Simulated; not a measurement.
Ta II, configuration [Kr] 4d10 4f14 5s2 5p5.75 5d3 6s1 6p0.25 (fractional occupations, a model configuration). All-electron calculation, scalar-relativistic Kohn-Sham, PW91, spin-polarised, spherical densities, finite nucleus; open shells are filled with parallel spins first (spin-orbit coupling, left out, can overturn this in heavy ions); Fermi nuclear charge, rms radius 5.3507 fm. Program: a radial shooting solver on a logarithmic mesh with Libxc functionals.

Local quantities along the radius. ELF = 1/(1 + alpha^2) is the electron localisation function; alpha = (tau - tau_W)/tau_unif compares the Pauli kinetic energy density with that of the uniform gas (summed over spins); r v_xc is r times the local exchange-correlation potential of spin up (hartree bohr). tau is taken from the large components.

| r (bohr) | ELF | alpha | r v_xc |
|---|---|---|---|
| 0.00218 | 0.999 | 0.02977 | -0.1970 |
| 0.002559 | 0.999 | 0.03248 | -0.2167 |
| 0.003027 | 0.999 | 0.03624 | -0.2398 |
| 0.003552 | 0.998 | 0.04102 | -0.2641 |
| 0.004202 | 0.998 | 0.04785 | -0.2919 |
| 0.004931 | 0.997 | 0.05684 | -0.3203 |
| 0.005833 | 0.995 | 0.07023 | -0.3516 |
| 0.006845 | 0.992 | 0.08878 | -0.3821 |
| 0.008097 | 0.986 | 0.1181 | -0.4140 |
| 0.009502 | 0.975 | 0.1612 | -0.4431 |
| 0.01124 | 0.948 | 0.2336 | -0.4710 |
| 0.01319 | 0.893 | 0.3453 | -0.4938 |
| 0.0156 | 0.778 | 0.5342 | -0.5134 |
| 0.01831 | 0.608 | 0.8036 | -0.5282 |
| 0.02166 | 0.431 | 1.150 | -0.5419 |
| 0.02542 | 0.340 | 1.394 | -0.5582 |
| 0.03007 | 0.348 | 1.368 | -0.5927 |
| 0.03529 | 0.449 | 1.107 | -0.6570 |
| 0.04174 | 0.603 | 0.8122 | -0.7441 |
| 0.04898 | 0.711 | 0.6383 | -0.8203 |
| 0.05794 | 0.742 | 0.5899 | -0.8769 |
| 0.068 | 0.681 | 0.6843 | -0.9031 |
| 0.08044 | 0.518 | 0.9652 | -0.9057 |
| 0.09439 | 0.369 | 1.308 | -0.9029 |
| 0.1117 | 0.364 | 1.321 | -0.9459 |
| 0.131 | 0.511 | 0.9784 | -1.064 |
| 0.155 | 0.678 | 0.6884 | -1.183 |
| 0.1819 | 0.725 | 0.6165 | -1.229 |
| 0.2152 | 0.607 | 0.8054 | -1.193 |
| 0.2525 | 0.354 | 1.351 | -1.112 |
| 0.2987 | 0.268 | 1.653 | -1.080 |
| 0.3505 | 0.453 | 1.100 | -1.248 |
| 0.4147 | 0.668 | 0.7057 | -1.401 |
| 0.4866 | 0.712 | 0.6365 | -1.453 |
| 0.5756 | 0.628 | 0.7689 | -1.396 |
| 0.6755 | 0.466 | 1.070 | -1.288 |
| 0.7991 | 0.347 | 1.371 | -1.192 |
| 0.9377 | 0.379 | 1.281 | -1.172 |
| 1.109 | 0.507 | 0.9869 | -1.188 |
| 1.302 | 0.574 | 0.8607 | -1.171 |
| 1.54 | 0.526 | 0.9499 | -1.111 |
| 1.807 | 0.414 | 1.189 | -1.036 |
| 2.138 | 0.344 | 1.382 | -0.9672 |
| 2.509 | 0.362 | 1.328 | -0.9221 |
| 2.968 | 0.416 | 1.186 | -0.8637 |
| 3.482 | 0.421 | 1.173 | -0.7621 |
| 4.119 | 0.334 | 1.411 | -0.6197 |
| 4.834 | 0.188 | 2.076 | -0.4966 |
| 5.719 | 0.066 | 3.765 | -0.4485 |
| 6.711 | 0.018 | 7.401 | -0.5353 |
| 7.939 | 0.003 | 17.14 | -0.3651 |
| 9.316 | 0.000 | 47.14 | -0.06658 |

On this mesh the ELF has minima near r = 0.025, 0.11, 0.30, 0.80, 2.1 bohr, which separate the shells, and maxima near 0.058 (0.74), 0.18 (0.72), 0.49 (0.71), 1.3 (0.57), 3.5 (0.42).

Self-consistent cycle (total energy in hartree, residual of the potential): 1: -15590.37511, 1e+01; 2: -15601.49232, 5e+00; 3: -15603.27652, 9e-01; 4: -15603.17473, 9e-01; 5: -15603.28369, 3e-01; 6: -15603.29734, 1e-01; 7: -15603.29927, 4e-02; 8: -15603.29948, 2e-03; 9: -15603.29948, 7e-06; 10: -15603.29948, 5e-05; 11: -15603.29948, 3e-05; 12: -15603.29948, 1e-06; 13: -15603.29948, 2e-07; 14: -15603.29948, 2e-08; 15: -15603.29948, 1e-08.

Timing: the calculation behind this took 0.33 s of wall time on one thread (processor not recorded).
